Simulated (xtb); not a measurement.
xtb input (GFN-FF):

```bash
xtb mol.xyz --gfnff --opt tight --chrg 1 --uhf 0
```
mol.xyz:
```
4

F     -1.18261059    -0.45587354     0.19349076
S     -0.00851766     0.42106893    -0.24933404
F      1.19770611    -0.43039347     0.15520534
H      0.00042284     1.23930015     0.85107977
```

Output:

```
           -------------------------------------------------
          |                Calculation Setup                |
           -------------------------------------------------

          ==================== Thresholds ====================
          CN  :   150.00000
          rep :   500.00000
          disp:  2500.00000
          HB1 :   250.00000
          HB2 :   450.00000

          Pauling EN used:
          Z : 1  EN :  2.20
          Z : 9  EN :  3.98
          Z :16  EN :  2.58
          electric field strengths (au): 0.000

           -------------------------------------------------
          |           Force Field Initialization            |
           -------------------------------------------------

          distances ...
          ----------------------------------------
          generating topology and atomic info file ...
          pair mat ...
          computing topology distances matrix with Floyd-Warshall algo ...
          making topology EEQ charges ...
          #fragments for EEQ constrain: 1
          ----------------------------------------
          generating topology and atomic info file ...
          pair mat ...
          computing topology distances matrix with Floyd-Warshall algo ...
          making topology EEQ charges ...
          #fragments for EEQ constrain: 1
          rings ...
          # BATM   0
          # H in HB   1

  atom   neighbors  erfCN metchar sp-hybrid imet pi  qest     coordinates
    1  F       1    0.98   0.00         0    0    0   0.113   -2.234810   -0.861476    0.365645
    2  S       3    2.79   0.00         3    0    0   0.522   -0.016096    0.795705   -0.471173
    3  F       1    0.98   0.00         0    0    0   0.113    2.263337   -0.813326    0.293296
    4  H       1    0.97   0.00         0    0    0   0.252    0.000799    2.341938    1.608308

          #atoms :   4
          #bonds :   3
          #angl  :   3
          #tors  :   0
          #nmol  :   1
          #optfrag :   1
           -------------------------------------------------
          |                   G F N - F F                   |
          |          A general generic force-field          |
          |                  Version 1.0.3                  |
           -------------------------------------------------
          Number of HB bonds (bound hydrogen)     0
          Number of HB bonds (unbound hydrogen)   0
          Number of XB bonds                      0

 E+G (total)                   0 d,  0 h,  0 min,  0.000 sec
[...]
   maximum displ.:     0.0004592 α      in ANC's #4, #1, #5, ...

   *** GEOMETRY OPTIMIZATION CONVERGED AFTER 9 ITERATIONS ***

------------------------------------------------------------------------
 total energy gain   :        -0.0171872 Eh      -10.7852 kcal/mol
 total RMSD          :         0.2205267 a0        0.1167 Å
 total power (kW/mol):        -5.0138982 (step)********** (real)
------------------------------------------------------------------------

 ANCopt (total)                0 d,  0 h,  0 min,  0.002 sec
 optimizer setup                ...        0 min,  0.000 sec (  6.680%)
 model hessian                  ...        0 min,  0.000 sec ( 11.627%)
 ANC generation                 ...        0 min,  0.000 sec (  8.838%)
 coordinate transformation      ...        0 min,  0.000 sec (  2.294%)
 single point calculation       ...        0 min,  0.000 sec ( 17.583%)
 optimization log               ...        0 min,  0.000 sec ( 13.935%)
 hessian update                 ...        0 min,  0.000 sec (  3.830%)
 rational function              ...        0 min,  0.000 sec ( 17.152%)

================
 final structure:
================
4
 xtb: 6.7.1
F           -1.10241155134511       -0.43563281872629        0.25315435208403
S           -0.01146194614691        0.47253349216792       -0.39813783777853
F            1.11905231343428       -0.41185318589820        0.21742394755869
H            0.00182188405774        1.14905458245658        0.87800136813581

 Bond Distances (Angstroems)
 ---------------------------
F1-S2=1.5618         S2-F1=1.5618         S2-F3=1.5618         S2-H4=1.4444         F3-S2=1.5618         H4-S2=1.4444
 S  H  Rav=1.4444 sigma=0.0000  Rmin=1.4444  Rmax=1.4444     1
 S  F  Rav=1.5618 sigma=0.0000  Rmin=1.5618  Rmax=1.5618     2

 selected bond angles (degree)
 --------------------
F3-S2-F1= 90.69                H4-S2-F1= 84.86                H4-S2-F3= 84.86

 selected dihedral angles (degree)
 ---------------------------------

           -------------------------------------------------
          |                Final Singlepoint                |
           -------------------------------------------------
         :::::::::::::::::::::::::::::::::::::::::::::::::::::
         ::                     SUMMARY                     ::
         :::::::::::::::::::::::::::::::::::::::::::::::::::::
         :: total energy               1.191348395711 Eh    ::
         :: gradient norm              0.000411426569 Eh/a0 ::
         ::.................................................::
         :: bond energy               -0.302904933025 Eh    ::
         :: angle energy               0.000152375527 Eh    ::
         :: torsion energy             0.000000000000 Eh    ::
         :: repulsion energy           0.014428175476 Eh    ::
         :: electrostat energy         1.480360478112 Eh    ::
         :: dispersion energy         -0.000687700378 Eh    ::
         :: HB energy                  0.000000000000 Eh    ::
         :: XB energy                  0.000000000000 Eh    ::
         :: bonded atm energy          0.000000000000 Eh    ::
         :: external energy            0.000000000000 Eh    ::
         :: add. restraining           0.000000000000 Eh    ::
         :: total charge               1.000000000000 e     ::
         :::::::::::::::::::::::::::::::::::::::::::::::::::::

           -------------------------------------------------
          |                Property Printout                |
           -------------------------------------------------

molecular dipole:
                 x           y           z       tot (Debye)
 q only:       -0.015       1.176      -0.140       3.011
           -------------------------------------------------
          |                Geometry Summary                 |
           -------------------------------------------------

      molecular mass/u    :       71.0695345
   center of mass at/Å    :       -0.0006971       0.0029406      -0.0413819
  moments of inertia/u·Å² :        0.2316088E+02   0.4891660E+02   0.6803454E+02
rotational constants/cm⁻¹ :        0.7278494E+00   0.3446198E+00   0.2477805E+00

 * 3 selected distances

     #   Z          #   Z                                           value/Å
     1   9 F        2  16 S                                       1.5617679 (max)
     2  16 S        3   9 F                                       1.5617679
     2  16 S        4   1 H                                       1.4444338 (min)

 * 2 distinct bonds (by element types)

   Z      Z             #   av. dist./Å        max./Å        min./Å
   1 H   16 S           1     1.4444338     1.4444338     1.4444338
   9 F   16 S           2     1.5617679     1.5617679     1.5617679

optimized geometry written to: xtbopt.xyz

           -------------------------------------------------
          | TOTAL ENERGY                1.191348395711 Eh   |
          | GRADIENT NORM               0.000411426569 Eh/α |
           -------------------------------------------------
########################################################################
[WARNING] Runtime exception occurred
-1- gfnff_setup: Could not read topology file.
########################################################################

------------------------------------------------------------------------
------------------------------------------------------------------------
 total:
Note: The following floating-point exceptions are signalling: IEEE_UNDERFLOW_FLAG IEEE_DENORMAL
normal termination of xtb
 SCF:
 ANC optimizer:
```

It need not be the lowest isomer of its formula.
